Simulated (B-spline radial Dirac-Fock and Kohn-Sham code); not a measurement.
Calculated with a radial finite-basis atomic code, using Dirac-Fock energy differences between relaxed states, corrected for Breit and QED terms. Free neutral atoms.

Question: Order these X-ray lines by photon energy, lowest first.
A. At Lβ15
B. Tm Lγ5
C. Hf Lβ1
D. Eu Lβ15
E. Er Lβ7
F. Hg Lβ15

Answer: D (6831.8 eV), E (8297.4 eV), C (9022.2 eV), B (9142.1 eV), F (11902.2 eV), A (13675.7 eV).
